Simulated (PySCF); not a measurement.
Computed with PySCF with PBE0-D3(BJ)/def2-TZVP. All species are isolated molecules in the gas phase. 

Reference species (SMILES): `[SiH3][C][SiH3]` (neutral, multiplicity 3).

```json
{
 "highest_occupied_spin_orbital": "-7.29 eV",
 "dipole_moment": "0.00 D"
}
```

Changed species: `C=C[C][SiH3]` (X = vinyl, multiplicity 3; the reference has X = silyl, multiplicity 3).

Q: What does the change do to the highest occupied spin orbital and dipole moment?

A: the highest occupied spin orbital rises by 1.04 eV, to -6.25 eV; the dipole moment goes up by 0.87 D, to 0.87 D.
